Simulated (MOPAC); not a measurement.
MOPAC input (PM6):

```
PM6 FORCE THERMO(298,298) PRECISE LET CHARGE=-1 GEO-OK AUX(PRECISION=9) THREADS=1
H2BO3

O     1.38933613 1   -0.49451391 1    0.03343921 1
B     0.20861270 1   -0.07427595 1    0.00509455 1
O    -0.97316947 1   -0.90392757 1   -0.10670392 1
O    -0.18713201 1    1.31695968 1    0.07860900 1
H    -1.78403555 1   -0.45981537 1   -0.10558780 1
H    -1.09540705 1    1.48462876 1    0.03671783 1
```

Output:

```
 *******************************************************************************
 **                                                                           **
 **                              MOPAC v23.2.5                                **
 **                                                                           **
 *******************************************************************************
 ** MOPAC's Digital Object Identifier: https://doi.org/10.5281/zenodo.6511958 **
 **                                                                           **
 ** Please cite the open-source release paper for use of this MOPAC version:  **
 ** J. E. Moussa and J. J. P. Stewart (2026)                                  **
 ** MOPAC: An open-source semiempirical molecular orbital program             **
 ** J. Open Source Softw., 11(119), 8025, https://doi.org/10.21105/joss.08025 **
 *******************************************************************************

                              PM6 CALCULATION RESULTS

 *******************************************************************************
 *  PM6        - The PM6 Hamiltonian to be used
 *  GEO-OK     - OVERRIDE INTERATOMIC DISTANCE AND OTHER SAFETY CHECKS
 *
 *
 *
 *                 CHARGE ON SYSTEM = -1
 *
 *
 *
 *  LET        - OVERRIDE SOME SAFETY CHECKS
 *  PRECISE    - TIGHTER CRITERIA TO BE USED
 *  FORCE      - FORCE CALCULATION SPECIFIED
 *  AUX        - OUTPUT AUXILIARY INFORMATION
 *  THERMO     - THERMODYNAMIC QUANTITIES TO BE CALCULATED
 *******************************************************************************
PM6 FORCE THERMO(298,298) PRECISE LET CHARGE=-1 GEO-OK AUX(PRECISION=9) THREADS=1
 H2BO3

   ATOM   CHEMICAL          X               Y               Z
  NUMBER   SYMBOL      (ANGSTROMS)     (ANGSTROMS)     (ANGSTROMS)

     1       O          1.38933613  *  -0.49451391  *   0.03343921  *
     2       B          0.20861270  *  -0.07427595  *   0.00509455  *
     3       O         -0.97316947  *  -0.90392757  *  -0.10670392  *
     4       O         -0.18713201  *   1.31695968  *   0.07860900  *
     5       H         -1.78403555  *  -0.45981537  *  -0.10558780  *
     6       H         -1.09540705  *   1.48462876  *   0.03671783  *

          CARTESIAN COORDINATES

    NO.       ATOM           X           Y           Z

     1         O          1.3893     -0.4945      0.0334
     2         B          0.2086     -0.0743      0.0051
     3         O         -0.9732     -0.9039     -0.1067
     4         O         -0.1871      1.3170      0.0786
     5         H         -1.7840     -0.4598     -0.1056
     6         H         -1.0954      1.4846      0.0367

 General Reference for PM6:
 "Optimization of Parameters for Semiempirical Methods V: Modification of NDDO Approximations
 and Application to 70 Elements", J. J. P. Stewart, J. Mol. Mod., 13, 1173-1213 (2007)
 URL: https://link.springer.com/article/10.1007/s00894-007-0233-4

[...]
 TRAVEL (Ang.)       0.3999         B 2 -- O 3          +2.3% ( 15.7%)      0.0%
 REDUCED MASS        0.4899         B 2 -- O 4          +2.3% ( 15.7%)      0.0%
 EFFECTIVE MASS      2.1878
 FORCE CONSTANT      0.2138

 VIBRATION          8    3A1         ATOM PAIR     ENERGY CONTRIBUTION    RADIAL
 FREQUENCY           962.22         O 4 -- H 6         +32.3% ( 55.9%)     32.2%
 TRANSITION DIPOLE   0.0526         O 3 -- H 5         +32.3% ( 55.9%)     32.2%
 TRAVEL (Ang.)       0.2442         O 1 -- B 2         +15.1% ( 38.3%)    100.0%
 REDUCED MASS        1.1751         B 2 -- O 4         +10.1% ( 31.3%)     52.3%
 EFFECTIVE MASS      6.4313         B 2 -- O 3         +10.1% ( 31.3%)     52.3%
 FORCE CONSTANT      0.6410

 VIBRATION          9    3B2         ATOM PAIR     ENERGY CONTRIBUTION    RADIAL
 FREQUENCY          1056.21         B 2 -- O 3         +35.4% ( 88.0%)     81.2%
 TRANSITION DIPOLE   5.9728         B 2 -- O 4         +35.4% ( 88.0%)     81.2%
 TRAVEL (Ang.)       0.1025         O 1 -- B 2         +23.7% ( 72.1%)      0.0%
 REDUCED MASS        6.0709         O 3 -- H 5          +2.7% ( 24.2%)      7.4%
 EFFECTIVE MASS     12.3462
 FORCE CONSTANT      3.9903

 VIBRATION         10    4A1         ATOM PAIR     ENERGY CONTRIBUTION    RADIAL
 FREQUENCY          1678.12         O 1 -- B 2         +48.6% ( 97.3%)    100.0%
 TRANSITION DIPOLE   6.2788         B 2 -- O 3         +25.1% ( 69.9%)     37.7%
 TRAVEL (Ang.)       0.0803         B 2 -- O 4         +25.1% ( 69.9%)     37.8%
 REDUCED MASS        6.2368         O 3 -- H 5          +0.6% ( 10.9%)     93.8%
 EFFECTIVE MASS     12.0073
 FORCE CONSTANT     10.3482

 VIBRATION         11    4B2         ATOM PAIR     ENERGY CONTRIBUTION    RADIAL
 FREQUENCY          2459.84         O 3 -- H 5         +49.8% ( 71.0%)     97.1%
 TRANSITION DIPOLE   0.4432         O 4 -- H 6         +49.8% ( 71.0%)     97.1%
 TRAVEL (Ang.)       0.2402         B 2 -- O 3          +0.2% (  4.6%)     45.5%
 REDUCED MASS        0.4753         B 2 -- O 4          +0.2% (  4.6%)     45.5%
 EFFECTIVE MASS      1.3231
 FORCE CONSTANT      1.6945

 VIBRATION         12    5A1         ATOM PAIR     ENERGY CONTRIBUTION    RADIAL
 FREQUENCY          2487.73         O 4 -- H 6         +49.5% ( 69.9%)     96.4%
 TRANSITION DIPOLE   0.9213         O 3 -- H 5         +49.5% ( 69.9%)     96.4%
 TRAVEL (Ang.)       0.2405         B 2 -- O 3          +0.4% (  5.9%)     50.8%
 REDUCED MASS        0.4687         B 2 -- O 4          +0.4% (  5.9%)     50.8%
 EFFECTIVE MASS      1.3623
 FORCE CONSTANT      1.7091

      SYMMETRY NUMBER FOR POINT-GROUP C2v =  2

          SYSTEM IS A GROUND STATE

 H2BO3

          MOLECULE IS NOT LINEAR

          THERE ARE 12 GENUINE VIBRATIONS IN THIS SYSTEM
          THIS THERMODYNAMICS CALCULATION IS LIMITED TO
          MOLECULES WHICH HAVE NO INTERNAL ROTATIONS

                    CALCULATED THERMODYNAMIC PROPERTIES
                                          *
   TEMP. (K)   PARTITION FUNCTION   H.O.F.    ENTHALPY  HEAT CAPACITY ENTROPY
                                   KCAL/MOL   CAL/MOLE    CAL/K/MOL  CAL/K/MOL

 298.00  VIB.     0.5794D+01                  1369.4789     9.6843     8.0868
         ROT.     0.1873D+05                   888.2803     2.9808    22.5308
         INT.     0.1085D+06                  2257.7592    12.6651    30.6175
         TRA.     0.4586D+27                  1480.4672     4.9680    38.2337
         TOT.                     -239.155    3738.2263    17.6332    68.8513

   *: NOTE: HEATS OF FORMATION ARE RELATIVE TO THE
            ELEMENTS IN THEIR STANDARD STATE AT 298K
              (=  Standard Enthalpy of Formation).

            Hvib:  Zero-point energy is not included.
                   frequencies of less than zero cm-1 are not included.
            Hrot = (3/2)RT
            Htra = (3/2)RT + pV = (5/2)RT

            Heat capacity is Cp, not Cv

          For more information, see: HTTP://OpenMOPAC.net/Manual/thermochemistry.html

           FORCE CONSTANT IN CARTESIAN COORDINATES (Millidynes/A)

    ATOM   CHEMICAL       X               Y               Z
   NUMBER   SYMBOL  FORCE CONSTANT  FORCE CONSTANT  FORCE CONSTANT

      1       O       10.211409        0.665656        0.294506
      2       B       12.669683        5.153046        1.680853
      3       O        4.724380        3.386568        0.208918
      4       O        4.724157        3.386791        0.208919
      5       H        3.461580        0.417729        0.031170
      6       H        3.461572        0.417738        0.031170

 **********************
 *                    *
 * JOB ENDED NORMALLY *
 *                    *
 **********************

 == MOPAC DONE ==
```

The dipole moment of an ion depends on the origin.
